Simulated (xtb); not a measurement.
Intended: C3H9Al, charge -1, doublet, geometry from GFN2-xTB (such geometries of metal compounds can be far from the true shape) (a state made from the parent by changing its charge; the spin is typed, not shown lowest), xtb 6.7.1 with GFN2-xTB.

Input for xtb:
```
$ xtb mol.xyz --gfn 2 --chrg 0 --uhf 1 --json

# file mol.xyz
13

Al    -0.31345568     0.26070650     0.46689355
C     -1.20837662    -1.44885398    -0.32477592
H     -0.65953292    -1.91921404    -1.15429636
H     -2.21794573    -1.24969512    -0.71502619
H     -1.33776513    -2.24023004     0.42899583
C     -0.03834955     1.50164128    -1.18677467
H      0.51711093     1.04796697    -2.02116991
H      0.51066905     2.42102643    -0.93280851
H     -0.99227817     1.84111055    -1.61801717
C      1.61529581    -0.35933302     0.96256457
H      2.24295330     0.47155375     1.31874227
H      2.18010805    -0.82353158     0.14032435
H      1.62018668    -1.09889706     1.77755562
```

Output, abridged:

```
   ID    Z sym.   atoms
    1   13 Al     1
    2    6 C      2, 6, 10
    3    1 H      3-5, 7-9, 11-13

           -------------------------------------------------
          |                Calculation Setup                |
           -------------------------------------------------

           -------------------------------------------------
          |                 G F N 2 - x T B                 |
           -------------------------------------------------

          ...................................................
          :                      SETUP                      :
          :.................................................:
          :  # basis functions                  31          :
          :  # atomic orbitals                  30          :
          :  # shells                           18          :
          :  # electrons                        24          :
          :  max. iterations                   250          :
          :  Hamiltonian                  GFN2-xTB          :
          :  restarted?                      false          :
          :  GBSA solvation                  false          :
          :  PC potential                    false          :
          :  electronic temp.          300.0000000     K    :
          :  accuracy                    1.0000000          :
          :  -> integral cutoff          0.2500000E+02      :
          :  -> integral neglect         0.1000000E-07      :
          :  -> SCF convergence          0.1000000E-05 Eh   :
          :  -> wf. convergence          0.1000000E-03 e    :
          :  Broyden damping             0.4000000          :
          :  net charge                          0          :
          :  unpaired electrons                  1          :
          ...................................................

 iter      E             dE          RMSdq      gap      omega  full diag
   1    -12.0427172 -0.120427E+02  0.885E+00    3.07       0.0  T
   2    -12.1330388 -0.903216E-01  0.384E+00    1.23       1.0  T
   3    -12.1364207 -0.338190E-02  0.255E+00    1.63       1.0  T
   4    -12.1354076  0.101312E-02  0.470E-01    1.52       1.0  T
   5    -12.1362394 -0.831821E-03  0.290E-01    1.74       1.0  T
   6    -12.1374354 -0.119593E-02  0.167E-01    1.65       1.0  T
   7    -12.1374619 -0.264969E-04  0.553E-02    1.63       1.0  T
   8    -12.1374575  0.435782E-05  0.330E-02    1.63       1.0  T
[...]
         :: total energy             -11.980575202643 Eh    ::
[...]
    11   1 H        0.923     0.034     2.534     2.489
    12   1 H        0.923     0.033     2.538     2.491
    13   1 H        0.923     0.034     2.534     2.489

 Mol. C6AA /au·bohr⁶  :       1515.517516
 Mol. C8AA /au·bohr⁸  :      50520.272988
 Mol. α(0) /au        :         64.846929

Wiberg/Mayer (AO) data.
largest (>0.10) Wiberg bond orders for each atom

 ---------------------------------------------------------------------------
     #   Z sym  total        # sym  WBO       # sym  WBO       # sym  WBO
 ---------------------------------------------------------------------------
     1  13 Al   3.245 --     6 C    0.932    10 C    0.932     2 C    0.932
     2   6 C    3.921 --     3 H    0.952     5 H    0.941     4 H    0.941
                             1 Al   0.932
     3   1 H    0.999 --     2 C    0.952
     4   1 H    0.999 --     2 C    0.941
     5   1 H    0.999 --     2 C    0.941
     6   6 C    3.921 --     7 H    0.952     9 H    0.941     8 H    0.941
                             1 Al   0.932
     7   1 H    0.999 --     6 C    0.952
     8   1 H    0.999 --     6 C    0.941
     9   1 H    0.999 --     6 C    0.941
    10   6 C    3.921 --    12 H    0.952    13 H    0.941    11 H    0.941
                             1 Al   0.932
    11   1 H    0.999 --    10 C    0.941
    12   1 H    0.999 --    10 C    0.952
    13   1 H    0.999 --    10 C    0.941
 ---------------------------------------------------------------------------

Topologies differ in total number of bonds
Writing topology from bond orders to xtbtopo.mol

molecular dipole:
                 x           y           z       tot (Debye)
 q only:       -0.227       0.189       0.338
   full:       -0.292       0.243       0.434       1.466
molecular quadrupole (traceless):
                xx          xy          yy          xz          yz          zz
 q only:       -0.220      -0.602      -0.443      -1.078       0.896       0.662
  q+dip:       -0.135      -0.370      -0.272      -0.662       0.550       0.407
   full:       -0.398      -1.090      -0.802      -1.952       1.623       1.199

           -------------------------------------------------
          | TOTAL ENERGY              -11.980575202643 Eh   |
          | GRADIENT NORM               0.088928332332 Eh/α |
          | HOMO-LUMO GAP               1.623213615959 eV   |
           -------------------------------------------------

normal termination of xtb
```

### Question
Find the mistake and give the fix.

### Answer
The charge was typed as 0. The run ends without an error, but with the wrong result: -11.98058 Eh against -12.15245 Eh for the correct input (107.9 kcal/mol). Signs: gap 1.62 eV in place of 3.41 eV; gradient norm 0.089 Eh/bohr in place of 0.000 Eh/bohr. Mend: --chrg -1.
```diff
-$ xtb mol.xyz --gfn 2 --chrg 0 --uhf 1 --json
+$ xtb mol.xyz --gfn 2 --chrg -1 --uhf 1 --json
```
